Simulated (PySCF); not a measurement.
## At (astatine, neutral) across methods

[Xe] 4f14 5d10 6s2 6p5, 2P determinant. Computed with PySCF 2.14 in aug-cc-pVDZ-PP with ECP60MDF, with scalar relativity through the core potential.

```tsv
method	E (hartree)	mean ε 6s β (eV)	mean ε 6p α (eV)	mean ε 6p β (eV)	Σ⟨r²⟩ (bohr²)	⟨S²⟩
r2SCAN	-262.5801	-19.335	-7.348	-6.565	69.70	0.752
PBE0	-262.4726	-20.600	-8.130	-7.386	69.75	0.751
BLYP	-262.4305	-18.825	-6.773	-6.179	70.48	0.751
M06-L	-262.5858	-19.079	-6.866	-6.266	70.73	0.751
r2SCANh	-262.5605	-19.961	-7.764	-6.963	69.65	0.752
LDA	-262.1460	-19.303	-7.118	-6.490	70.04	0.750
UHF	-261.35431	-24.467	-10.766	-9.718	70.30	0.755
PBE	-262.4824	-18.935	-6.980	-6.309	70.09	0.751
wB97M-V	-262.4151	-23.128	-10.236	-9.522	70.04	0.752
```

Energies and moments cover only the electrons outside the core potential. Spin-orbit coupling, absent here, splits the open shell strongly.
